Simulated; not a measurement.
Ionisation ladder of carbon, from C to C5+. Each ion is in the ground configuration listed by NIST, and IE = E(next ion) - E(this ion), with E = 0 for the bare nucleus. Method: non-relativistic Kohn-Sham, LDA (Slater exchange, Perdew-Wang correlation), spin-unpolarised, spherical densities, point nucleus; computed with a radial shooting solver on a logarithmic mesh with Libxc functionals.

species  configuration  E (hartree)  IE, Delta-SCF (eV)  -e(HOMO) (eV)  HOMO  <r> HOMO (bohr)  IE, NIST (eV)    kind  error (eV)
C         [He] 2s2 2p2    -37.42437              10.988          5.419    2p             1.79         11.260    exp.      -0.272
C+        [He] 2s2 2p1    -37.02056              24.262         17.124    2p             1.50         24.383    exp.      -0.121
C2+           [He] 2s2    -36.12895              47.945         40.152    2s             1.37         47.888    exp.      +0.057
C3+           [He] 2s1    -34.36701              63.361         55.840    2s             1.29         64.494    exp.      -1.132
C4+               [He]    -32.03853              395.91         354.65    1s            0.270         392.09  theory        +3.8
C5+                1s1    -17.48925              475.91         437.44    1s            0.255         489.99  theory       -14.1

Reference values: NIST Atomic Spectra Database (exp. = measured, semi-emp. = semi-empirical, theory = theoretical value adopted there). The ionisation energy per charge of the ion left behind rises most, in proportion, at C4+ ([He]), from 15.840 to 79.181 eV. Against the entries that are not theoretical the mean signed error is -1.1 % and the largest -2.4 %. Spin polarisation and multiplet splitting are left out, so open shells lie too high by an amount that depends on their filling.

Beside tabulated values, note that spin-unpolarised runs miss the spin-polarisation part of the exchange energy of open shells.

Time and hardware: 6 timed runs behind this took 0.02 to 0.04 s of wall time each (median 0.03 s), on one thread (processor not recorded).
